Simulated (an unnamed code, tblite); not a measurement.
Cost and result up the ladder for Ge(vinyl)3(tBu) (C₁₀H₁₈Ge) (29 atoms). Charge 0, multiplicity 1. Geometry: PBE-D4/def2-SVP.

```xyz
29

Ge    0.170    0.007    0.523
C     0.857   -1.751    1.053
C     2.065   -2.232    0.700
H     0.193   -2.390    1.665
H     2.775   -1.638    0.098
H     2.406   -3.239    1.000
C     1.653    1.233    0.150
C     2.799    1.265    0.857
H     1.527    1.957   -0.677
H     2.987    0.572    1.696
H     3.606    1.986    0.634
C    -0.921    0.730    1.982
C    -0.647    1.884    2.619
H    -1.813    0.154    2.292
H     0.234    2.495    2.355
H    -1.283    2.270    3.436
C    -0.969   -0.196   -1.122
C    -2.092   -1.199   -0.819
C    -0.082   -0.720   -2.260
C    -1.561    1.174   -1.481
H    -2.739   -1.340   -1.715
H    -1.693   -2.196   -0.542
H    -2.749   -0.853    0.006
H     0.377   -1.698   -2.006
H     0.742   -0.017   -2.503
H    -0.680   -0.861   -3.188
H    -0.773    1.921   -1.714
H    -2.179    1.587   -0.657
H    -2.211    1.094   -2.382
```

The unnamed code on 4 threads of AMD EPYC 9R45 on a shared host; xTB runs through tblite. Times are rough, summed over both states, and most runs start from the orbitals of an earlier one. PBE0-D4/def2-SVP serves as the yardstick here, not as an exact answer. The other state is a doublet.

The xTB rows come from tblite.

Raw xTB energies of ions are shifted by several eV.

```csv
level,functions,wall time
GFN2-xTB,67,-
GFN1-xTB,85,-
PBE-D4/def2-SVP,262,6.3 s
PBE0-D4/def2-SVP,262,12 s
```

Task: Estimate what each level gives for the vertical IE (eV).

Result: 
```
           level  vertical IE (eV)  difference from PBE0-D4/def2-SVP (eV)
        GFN2-xTB             12.42                                   3.92
        GFN1-xTB             13.40                                   4.91
 PBE-D4/def2-SVP              8.14                                  -0.36
PBE0-D4/def2-SVP              8.50                                   0.00
```
